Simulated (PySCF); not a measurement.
PySCF was given this input for methylene (CH2), which it runs as a closed-shell singlet, an excited state, since the ground state is a triplet:
```python
from pyscf import gto, scf, dft

mol = gto.M(
    atom='''
C     0.00106484    0.16389984    0.01623868
H    -0.88481843   -0.48695954   -0.03874538
H     0.87842936   -0.49643949   -0.05868670
''',
    basis='aug-cc-pvdz',
    verbose=4,
)

mf = dft.RKS(mol)
mf.xc = 'bhandhlyp'
mf.kernel()
```

Task: What does this run give for the dipole moment, HOMO-LUMO gap, HOMO energy, Mulliken (on the basis functions themselves) charges in atom order, nuclear repulsion energy, number of basis functions?

Result: 
```yaml
dipole_moment: 1.82 D
HOMO-LUMO gap: 6.34 eV
HOMO energy: -8.49 eV
Mulliken (on the basis functions themselves) charges in atom order: C1 0.26, H2 -0.13, H3 -0.13
nuclear_repulsion_energy: 6.0695 Eh
number_of_basis_functions: 41
```
